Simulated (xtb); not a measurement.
hydrogen chloride (HCl), singlet, at a GFN2-xTB geometry, atoms displaced at random by about 0.06 Å a coordinate; GFN2-xTB (xtb 6.7.1).

A correct input:

Here is a job for xtb.
```
$ xtb mol.xyz --gfn 2 --chrg 0 --uhf 0 --ohess --json

# file mol.xyz
2

Cl     0.04263601    -0.05852321    -0.09154557
H     -0.00732596     0.05148538     1.18148421
```

It converges to -5.05281 Eh.

Edit:
```diff
-$ xtb mol.xyz --gfn 2 --chrg 0 --uhf 0 --ohess --json
+$ xtb mol.xyz --gfn 2 --chrg 0 --uhf 0 --hess --json
```

**Question.** Predict the outcome of the edited job.

**Answer.** --hess was run on a geometry that wasn't optimised. The program accepts it and gives the same energy as the correct input to five decimals, -5.05281 Eh, but only because the random displacement happened to leave the bond length almost at its optimum. The stretching frequency still shifts, to 2499 cm⁻¹ from 2508 cm⁻¹ at the optimised geometry.

Edit:
```diff
-$ xtb mol.xyz --gfn 2 --chrg 0 --uhf 0 --ohess --json
+$ xtb mol.xyz --gfn 2 --chrg 0 --uhf 0 --ohess --solvent --json
```

**Question.** What happens when this is run?

**Answer.** An option is misspelt. The program ignores the option; the run is otherwise unchanged.

Edit:
```diff
-$ xtb mol.xyz --gfn 2 --chrg 0 --uhf 0 --ohess --json
+$ xtb mol.xyz --gfn 3 --chrg 0 --uhf 0 --ohess --json
```

**Question.** Predict the outcome of the edited job.

**Answer.** --gfn 3 names no method. The program accepts it and gives the same energy as the correct input, -5.05281 Eh, so here the slip does no harm.
